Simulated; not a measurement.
Reactions of CH$_{8}$B$_{2}$Si, SMILES `BB[SiH2]C`.

Program: an electronic-structure code. Geometries: PBE0-D4/def2-TZVP. ΔE: electronic, gas phase. CCSD(T)/CBS is the MP2 limit (def2-TZVPP, def2-QZVPP) plus CCSD(T) − MP2 in def2-TZVPP, frozen cores. This one scheme is used for every species. DFT in def2-TZVPP. B3LYP here is the variant with VWN-RPA as its local correlation; programs differ in this. For As, Br outer-core shells are correlated without core-valence functions, which leaves a few kJ/mol of doubt a bond. Scalar relativity is left out up to krypton. One conformer a species, not always the lowest.

| reaction | CCSD(T)/CBS(def2) (kcal/mol) |
| --- | --- |
| `BB[SiH2]C` + `N=C(O)Cl` → `BOC(=N)Cl` + `B[SiH2]C` | ? |
| `BB[SiH2]C` + `C=C(O)F` → `C=C(F)O[SiH2]C` + `BB` | ? |
| `BB[SiH2]C` + `C#[C][AlH2]` → `C#CB[SiH2]C` + `[BH2][AlH2]` | ? |
| `BB[SiH2]C` + `C=CN[SiH3]` → `BN([SiH3])C=C` + `B[SiH2]C` | -29.5 |
| `BB[SiH2]C` + `O[SiH3]` → `C[SiH2]O[SiH3]` + `BB` | -28.4 |
| `BB[SiH2]C` + HCl → `C[SiH2]Cl` + `BB` | -25.7 |
| `BB[SiH2]C` + `N[AsH2]` → `B[AsH]N` + `B[SiH2]C` | -1.5 |
| `BB[SiH2]C` + `CCCCO` → `CCCCOC` + `BB[SiH3]` | 18.5 |
| `BB[SiH2]C` + `[NH2][AlH2]` → `C[SiH2]B[NH][AlH2]` + BH₃ | -24.4 |
| `BB[SiH2]C` + HBr → `BBBr` + `C[SiH3]` | -22.7 |

Problem. Fill in the missing values. (Best estimate.)

Solution. The calculation gave: `BB[SiH2]C` + `N=C(O)Cl` → `BOC(=N)Cl` + `B[SiH2]C`: -20.8 kcal/mol; `BB[SiH2]C` + `C=C(O)F` → `C=C(F)O[SiH2]C` + `BB`: -24.1 kcal/mol; `BB[SiH2]C` + `C#[C][AlH2]` → `C#CB[SiH2]C` + `[BH2][AlH2]`: +11.1 kcal/mol.

Largest T1 diagnostic: 0.015, for `BB[SiH3]`.

Wall times of runs on species here (2 to 18 atoms): PBE0-D4/def2-TZVPP single point (27 runs), 0.2 to 6.5 s each on 2 to 4 threads, plus one NVIDIA H100 GPU for 3 of the runs; PBE0-D4/def2-TZVP vibrational analysis (23 runs), 1.5 s to 6.1 min each on 2 to 4 threads, plus one NVIDIA H100 GPU for 2 of the runs. They ran on various AMD EPYC, Arm Neoverse and Intel Xeon processors (where recorded). Some hosts and some GPUs were shared, so the times are rough. The program was a development build.
